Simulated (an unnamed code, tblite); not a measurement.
Removing and adding an electron: Ge5C (the lowest singlet isomer of a short search). Total charge 0; singlet. Geometry: PBE-D4/def2-SVP. The unnamed code, gas phase; energy differences of separate SCF runs; the oxidised species was run as a doublet alone; the reduced species was run as a doublet alone.

```xyz
6

Ge    0.582    1.700   -0.738
Ge    1.679   -0.802   -0.572
Ge   -1.372    0.932    1.018
Ge   -0.891   -0.377   -1.297
Ge   -0.444   -1.642    0.938
C     0.447    0.189    0.651
```

The xTB rows come from tblite. HOMO above LUMO, or a gap near zero within one spin, warns that the state may not be the lowest or that an electron is smeared out. The structure comes from a short search, and lower isomers may exist.

```csv
level,−HOMO (eV),vertical IE (eV),−LUMO (eV),vertical EA (eV),HOMO–LUMO gap (eV),IE − EA (eV),remarks
GFN1-xTB,9.67,11.52,7.64,–,2.03,–,–
GFN2-xTB,7.94,11.06,5.76,2.60,2.18,8.46,–
PBE-D4/def2-SVP,5.53,–,2.75,0.55,2.79,–,"HOMO above zero (-1 doublet), gap within one spin near zero (-1 doublet)"
PBE-D4/def2-TZVP,5.49,7.82,2.73,–,2.76,–,gap within one spin near zero (+1 doublet)
PBE0-D4/def2-SVP,6.36,–,2.17,0.63,4.19,–,HOMO above zero (-1 doublet)
PBE0-D4/def2-TZVP,6.29,7.90,2.13,–,4.16,–,–
r2SCAN0-D4/def2-TZVP,6.47,7.95,2.15,–,4.33,–,–
```

Relaxing the reduced species (PBE-D4/def2-SVPD) changes its energy by -0.61 eV at PBE-D4/def2-SVP, so the adiabatic electron affinity to this nearest minimum is 1.16 eV. On the way the bond Ge3–Ge5 breaks. At PBE0-D4/def2-SVP it is 1.25 eV. The highest occupied level of the relaxed charge -1 doublet lies above zero (up to 0.55 eV). By energy differences its removal costs 1.16 eV (each at its own geometry, to the charge 0 singlet, at PBE-D4/def2-SVP); self-interaction error and the lack of diffuse functions both raise the level.     A HOMO above zero means that the electron is unbound at that level or that self-interaction error raises the level; the energy of removing that electron tells which. Raw xTB energy differences between charge states are shifted by several eV; the methods need an empirical correction for them. Sets without diffuse functions give affinities that are too small.

Wall-clock times with 6 atoms in the input: PBE-D4/def2-SVP single point in the unnamed code (3 runs), 1.3 to 6.5 s each on 4 threads; PBE-D4/def2-TZVP single point in the unnamed code (2 runs), 2.5 to 7 s each on 4 threads; PBE0-D4/def2-SVP single point in the unnamed code (2 runs), 3.1 to 21 s each on 4 threads; r2SCAN0-D4/def2-TZVP single point in the unnamed code (2 runs), 9.5 to 29 s each on 4 threads; PBE0-D4/def2-TZVP single point in the unnamed code (2 runs), 9 to 99 s each on 4 threads. They ran on Intel Xeon 6975P-C. The times give a sense of scale, and aren't a controlled comparison. The hosts were shared, so the times are rough. The unnamed code was a development build.
